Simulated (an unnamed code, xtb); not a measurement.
One start, two levels: C4H7Cl (intended: SMILES CC/C=C\Cl), force-field geometry of the drawing.

```xyz
12

C      0.2686    -0.6435     1.3217
C     -0.6077    -0.6129     0.0724
C      0.1164     0.0171    -1.0882
C      0.2668     1.3417    -1.2383
Cl    -0.3823     2.5190    -0.0997
H      0.5279     0.3854     1.6470
H      1.2036    -1.2090     1.1210
H     -0.2798    -1.1458     2.1463
H     -0.8695    -1.6584    -0.1978
H     -1.5564    -0.0729     0.2804
H      0.5168    -0.6382    -1.8563
H      0.7954     1.7172    -2.1086
```
Charge 0, spin multiplicity 1.

With GFN2-xTB in xtb the first stationary point (minimum) lies 12.59 kJ/mol below the start; the intended bonds are there; point group C1.

**Question.** What does PBE0-D3(BJ)/def2-TZVP, restricted (unnamed code) give from the same start?

**Answer.** The same connectivity: the first stationary point (minimum) lies 13.12 kJ/mol below the start; the intended bonds are there; point group C1.
Distances (Å): C1–C2 1.525, C1–H6 1.092, C1–H7 1.093, C1–H8 1.092, C2–C3 1.488, C2–H9 1.096, C2–H10 1.092, C3–C4 1.324, C3–H11 1.088, C4–Cl5 1.726, C4–H12 1.081; angles (°): C2–C1–H6 110.8, C2–C1–H7 111.2, C2–C1–H8 110.9, H6–C1–H7 107.8, H6–C1–H8 108.2, H7–C1–H8 107.9, C1–C2–C3 112.1, C1–C2–H9 109.2, C1–C2–H10 110.2, C3–C2–H9 108.6, C3–C2–H10 109.8, H9–C2–H10 106.8, C2–C3–C4 127.6, C2–C3–H11 116.9 (the first ones only).  Bonds are judged by distance (1.2 times the sum of covalent radii, 1.32 for bridging hydrogen, 1.5 where pieces are held stiffly; atoms across a flat four-ring of two O, N, S or halogen bridges, and doubly bridged s-block atoms, are not joined).
